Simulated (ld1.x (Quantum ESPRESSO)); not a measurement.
## Building the PAW potential for C (Z = 6) (LDA (PZ), scalar-relativistic).

Input for ld1.x (Quantum ESPRESSO) 7.5:

```
&input
   title='C', zed=6., rel=1, dft='PZ', iswitch=3,
   config='[He] 2s2 2p1',
   nld=2, rlderiv=2.85, eminld=-4.0, emaxld=5.0, deld=0.02
 /
 &inputp
   pseudotype=3, lpaw=.true., tm=.true., lloc=-1, rcloc=1.05,
   nlcc=.false.,
   which_augfun='BESSEL', rmatch_augfun=0.75,
   file_pseudopw='C.UPF', file_wfcaegen='ae.wfc', file_wfcncgen='nc.wfc', file_beta='beta', file_chi='chi', file_wfcusgen='us.wfc'
 /
4
2S  1  0   2.00   0.00  1.00  1.35  0.0
2S  1  0   0.00  -0.25  1.00  1.35  0.0
2P  2  1   1.00   0.00  2.30  2.60  0.0
2P  2  1   0.00   0.35  2.30  2.60  0.0
 &test
   configts(1)='2s2 2p1'
 /
```

Command:

```bash
ld1.x < C.in > C.out
```

Output (shortened: banner, matrices, multipoles, cross overlaps and the repeated all-electron block are left out):

```
Program LD1 v.7.5
     --------------------------- All-electron run ----------------------------

     C
     scalar relativistic calculation

     atomic number is  6.00
     dft =PZ   lsd =0 sic =0 latt =0  beta=0.20 tr2=1.0E-14
     Exchange-correlation= PZ
                           (   1   1   0   0   0   0   0)
     mesh =1073 r(mesh) = 100.30751 a.u. xmin = -7.00 dx = 0.01250
     1 Ry =  13.60569312 eV, c = 137.03599908

     n l     nl                  e(Ry)          e(Ha)          e(eV)
     1 0     1S 1( 2.00)       -21.0082       -10.5041      -285.8318
     2 0     2S 1( 2.00)        -1.8821        -0.9410       -25.6069
     2 1     2P 1( 1.00)        -1.2585        -0.6292       -17.1222

     final scf error:  6.2E-15 reached in  32 iterations

     Etot =     -74.073263 Ry,     -37.036632 Ha,   -1007.818092 eV

     Ekin =      73.713762 Ry,      36.856881 Ha,    1002.926831 eV
     Encl =    -168.805166 Ry,     -84.402583 Ha,   -2296.711288 eV
     Eh   =      29.832243 Ry,      14.916122 Ha,     405.888349 eV
     Exc  =      -8.814103 Ry,      -4.407052 Ha,    -119.921983 eV

     normalization and overlap integrals

     s(1S/1S) =  1.000000  <r> =   0.2725  <r2> =    0.1006  r(max) =   0.1752
     s(2S/2S) =  1.000000  <r> =   1.4708  <r2> =    2.5798  r(max) =   1.1714
     s(2P/2P) =  1.000000  <r> =   1.5001  <r2> =    2.8230  r(max) =   1.1005

     ------------------------ End of All-electron run ------------------------

     --------------------- Generating PAW atomic setup --------------------

      Generating local potential from pseudized AE potential:
      Matching radius rcloc =   1.0500

      Local pseudo, rcloc= 1.060 Estimated cut-off energy=    20.59 Ry

      Computing core charge for PAW:

       r > 0.54 : true rho core
       r < 0.54 : rho core = a sin(br)/r    a=   3.83  b=   4.86

      Integrated core pseudo-charge :   0.59
      Wfc-us  2S rcutus= 1.361  Estimated cut-off energy=    24.81 Ry
      Wfc-us  2S rcutus= 1.361  Estimated cut-off energy=    28.94 Ry
      Wfc-us  2P rcutus= 2.607  Estimated cut-off energy=    12.14 Ry
      Wfc-us  2P rcutus= 2.607  Estimated cut-off energy=    24.53 Ry

     Required augmentation: BESSEL   radius:    0.750000
     Suggested rho cutoff for augmentation:  95.25 Ry

     Estimated PAW energy =  -16.270574 Ryd

     ------------------- End of pseudopotential generation -------------------

     Computing logarithmic derivative in   2.86340
     Computing logarithmic derivative in   2.86340
     Computing the partial wave expansion
     R is outside the sphere for l=    0 j= 0.00
     R is outside the sphere for l=    0 j= 0.00
     R is outside the sphere for l=    1 j= 0.00
     R is outside the sphere for l=    1 j= 0.00

     ---------------------- Testing the pseudopotential ----------------------

     C
     scalar relativistic calculation

     atomic number is  6.00   valence charge is  4.00
     dft = SLA  PZ   NOGX NOGC   lsd =0 sic =0 latt =0  beta=0.20 tr2=1.0E-14
     mesh =1073 r(mesh) = 100.30751 xmin = -7.00 dx = 0.01250

     n l     nl             e AE (Ry)        e PS (Ry)    De AE-PS (Ry)
     1 0     2S   1( 2.00)       -1.88207       -1.88208        0.00001
     2 1     2P   1( 1.00)       -1.25846       -1.25846        0.00000

     eps = 1.3E-15  iter =  3

     Etot =     -74.073263 Ry,     -37.036632 Ha,   -1007.818092 eV
     Etotps =   -16.270589 Ry,      -8.135295 Ha,    -221.372641 eV

     Ekin =      10.739308 Ry,       5.369654 Ha,     146.115727 eV
     Encl =     -23.725056 Ry,     -11.862528 Ha,    -322.795828 eV
     Ehrt =       5.529260 Ry,       2.764630 Ha,      75.229415 eV
     Ecxc =      -8.814101 Ry,      -4.407051 Ha,    -119.921956 eV

     ---------------------- End of pseudopotential test ----------------------
```

The ghost test of this file was not conclusive. Its overlap operator is not positive definite in a basis up to 400 Ry (lowest eigenvalue p -18.74), so the file is unfit for use: the generalised eigenproblem breaks down once the basis is large enough, and its test numbers describe a broken file.

Generation and configuration tests took about 0.73 s on one core of a shared server CPU.

Transferability test of the new file with ld1.x, input:

```
&input
   title='C', zed=6., rel=1, dft='PZ', iswitch=2,
   config='[He] 2s2 2p1'
 /
 &test
   file_pseudo='C.UPF', nconf=10,
   configts(1)='2s2 2p1',
   configts(2)='2s2 2p2',
   configts(3)='2s2 2p0',
   configts(4)='2s1 2p0',
   configts(5)='2s2 2p1.5',
   configts(6)='2s0 2p4',
   configts(7)='2s2 2p2.3',
   configts(8)='2s1 2p3',
   configts(9)='2s2 2p1', lsdts(9)=1,
   configts(10)='2s2 2p2', lsdts(10)=1
 /
```

```bash
ld1.x < C.test.in > C.test.out
```

Pseudopotential blocks of its output, shortened (energy terms left out):

```
     ---------------------- Testing the pseudopotential ----------------------

     n l     nl             e AE (Ry)        e PS (Ry)    De AE-PS (Ry)
     1 0     2S   1( 2.00)       -1.88207       -1.88208        0.00001
     2 1     2P   1( 1.00)       -1.25846       -1.25846        0.00000

     eps = 1.3E-15  iter =  3

     Etot =     -74.073263 Ry,     -37.036632 Ha,   -1007.818092 eV
     Etotps =   -16.270589 Ry,      -8.135295 Ha,    -221.372641 eV

     ---------------------- End of pseudopotential test ----------------------

          ---------------------- Testing the pseudopotential ----------------------

     n l     nl             e AE (Ry)        e PS (Ry)    De AE-PS (Ry)
     1 0     2S   1( 2.00)       -1.00281       -0.94989       -0.05292  !
     2 1     2P   1( 2.00)       -0.39837       -0.35825       -0.04012  !

     eps = 5.5E-15  iter = 27

     Etot =     -74.880852 Ry,     -37.440426 Ha,   -1018.805888 eV
     Etotps =   -17.059059 Ry,      -8.529530 Ha,    -232.100322 eV
     dEtot_ae =      -0.807588 Ry
     dEtot_ps =      -0.788470 Ry,   Delta E=      -0.019118 Ry

     ---------------------- End of pseudopotential test ----------------------
```

The test run then stopped with an error in new_paw_hamiltonian: “negative rho”.
